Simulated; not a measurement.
The numbers below are computed, except where a source is named.
All-electron atom: the ruthenium ion Ru5+ in [Ar] 3d10 4s1 4p6 4d(3/2: 4, 5/2: 0) (not the ground configuration). Level of theory: Dirac Kohn-Sham, BLYP, spin-unpolarised, spherical densities, finite nucleus; Fermi nuclear charge, rms radius 4.4809 fm (a radial shooting solver on a logarithmic mesh with Libxc functionals).

Normalised radial functions P(r) = r R(r) (large component), r in bohr:

```
   r/bohr * 3p3/2, o 3d3/2, + 4d3/2 (the largest magnitude, 1.67, reaches the edge; | marks zero, & curves that meet)
  0.00169                             &
   0.0022                             &
 0.002865                             &
 0.003701                             &
 0.004819                             &
 0.006275                             &*
 0.008106                             &*
  0.01056                             &*
  0.01374                             & *
   0.0179                             &  *
  0.02312                             &    *
   0.0301                             +o     *
   0.0392                             +o        *
  0.05104                             |+o          *
  0.06593                             | + o          *
  0.08585                             |  +   o       *
   0.1118                             |   +      o*
   0.1456                             |   * +         o
    0.188                     *       |      +             o
   0.2448         *                   |       +                o
   0.3188  *                          |      +                  o
   0.4118  *                          |  +                   o
   0.5363         *                +  |                o
   0.6983                  *+         |         o
   0.9093               +         *   |   o
    1.175              +             *|o
    1.529                +            &
    1.991                     +       &
    2.593                         +   &
     3.35                            +&
    4.362                             &
```

3p3/2: eigenvalue -514.54 eV, 1 radial node at r = 0.159 bohr, <r> = 0.406 bohr, 90 % of the charge inside 0.612 bohr. 3d3/2: eigenvalue -350.30 eV, 0 radial nodes, <r> = 0.381 bohr, 90 % of the charge inside 0.607 bohr. 4d3/2: eigenvalue -69.096 eV, 1 radial node at r = 0.476 bohr, <r> = 1.30 bohr, 90 % of the charge inside 1.96 bohr.

Time and hardware: the calculation behind this took 0.15 s on one thread (processor not recorded).
